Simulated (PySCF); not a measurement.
**Hs⁶⁸⁺: ionisation energy**

Hs⁶⁸⁺ [Kr] 4d4 [4d3/2^4, M_J = 0] → Hs⁶⁹⁺ [Kr] 4d3 [4d3/2^3, M_J = 3/2], as a difference of total energies. All numbers are calculated (PySCF 2.14, the two-component X2C-1e Hamiltonian, in an uncontracted even-tempered set (15 s from 14 bohr⁻², ratio 2.8; 14 p from 18 bohr⁻², ratio 2.8; 9 d from 18 bohr⁻², ratio 2.8; 3 f from 66 bohr⁻², ratio 3)). Correlated levels: [Ar] 3d10 frozen; the 86 highest virtual spinors dropped. "Screened" scales the spin-orbit matrix elements by Boettger's factors to mimic the two-electron term; Breit and QED terms are absent.

```tsv
method	ionisation energy (eV)
GHF (spin-free)	4951.7
GMP2 (spin-free)	4951.6
GHF (screened spin-orbit)	5022.5
GMP2 (screened spin-orbit)	5022.9
```

Breit and QED terms and the two-electron picture change are absent.

The spin-free rows relax to the high-spin LS determinant and lack the spin-orbit shift.

The labels give the starting determinants; with spin-orbit coupling the two ends relaxed to ⟨J²⟩ = 0.00, ⟨L²⟩ = 2.88, ⟨S²⟩ = 2.88 and ⟨J²⟩ = 3.75, ⟨L²⟩ = 7.80, ⟨S²⟩ = 2.46.

For comparison: 5020 ± 50 eV (theoretical estimate listed by NIST; NIST Atomic Spectra Database, ionization energies).
